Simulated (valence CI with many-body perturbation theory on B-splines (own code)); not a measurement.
# Es68+: calculated level list

Method: relativistic CI+MBPT: three valence electrons over a frozen Dirac-Fock core [Ar] 3d10, radial functions for each j: 11 s, 11 p, 10 d, 8 f, 5 g, 2 h, with the one-electron correlation potential Σ1, the two-electron term Σ2, the three-electron term Σ3, Breit, model QED; selected CI, second order for the rest, scaled by the run's own slope (own B-spline code, finite nucleus).

The last digits are not significant, and no measured levels were compared; by estimate large intervals hold to a few tenths of a per cent, small ones and those within an open d or f shell to about a per cent.

Levels 136 to 176 of 176, with energies above the lowest level, (4s^2 4p1/2) J=1/2. "Leading %" is the weight of the configuration and term that name the level; weights of strongly mixed levels are sums over their largest components and can fall short. In the jj column 3d3/2^4 stands for four electrons in 3d with j = 3/2. Lifetimes count E1, E2, E3, M1 and M2 decay at the calculated energies, and are blank where another channel may lead or the interval is too uncertain; long ones can be off by a factor of two.

```tsv
No.	Configuration	Term	J	E (× 10³ cm⁻¹)	Leading %	Lifetime	Leading jj
136	4p.4d2	2G°	9/2	15893	33	408 fs	4p1/2 4d5/2^2 (90 %)
137	4p.4d2	2D°	3/2	15911	29	406 fs	4p1/2 4d5/2^2 (94 %)
138	4p.4d2	2F°	5/2	15918	38	409 fs	4p1/2 4d5/2^2 (93 %)
139	4s.4d.4f	2P°	3/2	15937	32	93.1 fs	4s 4d3/2 4f5/2 (95 %)
140	4s.4d.4f	4D°	1/2	15952	52	85.5 fs	4s 4d3/2 4f5/2 (95 %)
141	4s.4d.4f	4G°	9/2	16003	30	106 fs	4s 4d3/2 4f7/2 (96 %)
142	4s.4d.4f	4F°	7/2	16003	32	115 fs	4s 4d3/2 4f7/2 (92 %)
143	4p.4d2	2P°	1/2	16018	69	438 fs	4p1/2 4d5/2^2 (97 %)
144	4s.4d.4f	4P°	5/2	16046	34	111 fs	4s 4d3/2 4f7/2 (97 %)
145	4s.4d.4f	4H°	11/2	16068	58	109 fs	4s 4d3/2 4f7/2 (90 %)
146	4s.4d.4f	2G°	7/2	16084	30	92.2 fs	4s 4d3/2 4f7/2 (93 %)
147	4s.4d.4f	2H°	9/2	16101	60	112 fs	4s 4d3/2 4f7/2 (91 %)
148	4s.4d.4f	2F°	5/2	16134	35	89.9 fs	4s 4d3/2 4f7/2 (93 %)
149	4s.4d.4f	2P°	3/2	16171	40	88.4 fs	4s 4d3/2 4f7/2 (90 %)
150	4p2.4d	2D	3/2	16190	32	47.1 fs	4p3/2^2 4d3/2 (99 %)
151	4p2.4d	4P	1/2	16240	49	47.3 fs	4p3/2^2 4d3/2 (98 %)
152	4p2.4d	4D	5/2	16242	27	47.3 fs	4p3/2^2 4d3/2 (97 %)
153	4p2.4d	2F	7/2	16269	43	46.6 fs	4p3/2^2 4d3/2 (98 %)
154	4p2.4d	2D	3/2	16365	70	48.1 fs	4p3/2^2 4d3/2 (98 %)
155	4s.4d.4f	4G°	9/2	16522	53	478 fs	4s 4d5/2 4f5/2 (97 %)
156	4s.4d.4f	4G°	7/2	16528	32	438 fs	4s 4d5/2 4f5/2 (97 %)
157	4s.4d.4f	4D°	5/2	16542	42	433 fs	4s 4d5/2 4f5/2 (97 %)
158	4s2.5s	2S	1/2	16556	99	18.2 fs	4s^2 5s (99 %)
159	4s.4d.4f	4D°	3/2	16572	46	420 fs	4s 4d5/2 4f5/2 (98 %)
160	4s.4d.4f	2H°	11/2	16595	41	449 fs	4s 4d5/2 4f5/2 (84 %)
161	4s.4d.4f	4P°	1/2	16599	81	444 fs	4s 4d5/2 4f5/2 (99 %)
162	4s.4d.4f	2G°	7/2	16614	64	398 fs	4s 4d5/2 4f5/2 (90 %)
163	4s.4d.4f	2F°	5/2	16648	56	427 fs	4s 4d5/2 4f5/2 (96 %)
164	4s.4d.4f	4H°	13/2	16668	100	932 fs	4s 4d5/2 4f7/2 (100 %)
165	4s.4d.4f	2D°	3/2	16669	53	424 fs	4s 4d5/2 4f5/2 (88 %)
166	4s.4d.4f	2H°	9/2	16694	62	401 fs	4s 4d5/2 4f5/2 (85 %)
167	4s.4d.4f	4F°	9/2	16708	60	586 fs	4s 4d5/2 4f7/2 (92 %)
168	4s.4d.4f	2P°	1/2	16719	73	399 fs	4s 4d5/2 4f5/2 (96 %)
169	4s.4d.4f	2F°	7/2	16786	61	608 fs	4s 4d5/2 4f7/2 (92 %)
170	4s.4d.4f	2H°	11/2	16794	80	783 fs	4s 4d5/2 4f7/2 (94 %)
171	4s.4d.4f	2D°	5/2	16813	44	548 fs	4s 4d5/2 4f7/2 (98 %)
172	4s.4d.4f	4G°	11/2	16854	50	473 fs	4s 4d5/2 4f7/2 (92 %)
173	4s.4d.4f	2D°	3/2	16857	48	525 fs	4s 4d5/2 4f7/2 (87 %)
174	4p2.4d	2F	7/2	16861	51	77.3 fs	4p3/2^2 4d5/2 (99 %)
175	4p2.4d	4F	9/2	16867	64	78.5 fs	4p3/2^2 4d5/2 (99 %)
176	4s.4d.4f	2F°	7/2	16873	56	490 fs	4s 4d5/2 4f7/2 (98 %)
```

Where two levels of one J and parity lie close, their mixing, g and order are uncertain.

Time and hardware: the run behind this needed 75 s of wall time on one thread of Arm Neoverse V2. The host was shared with other jobs.
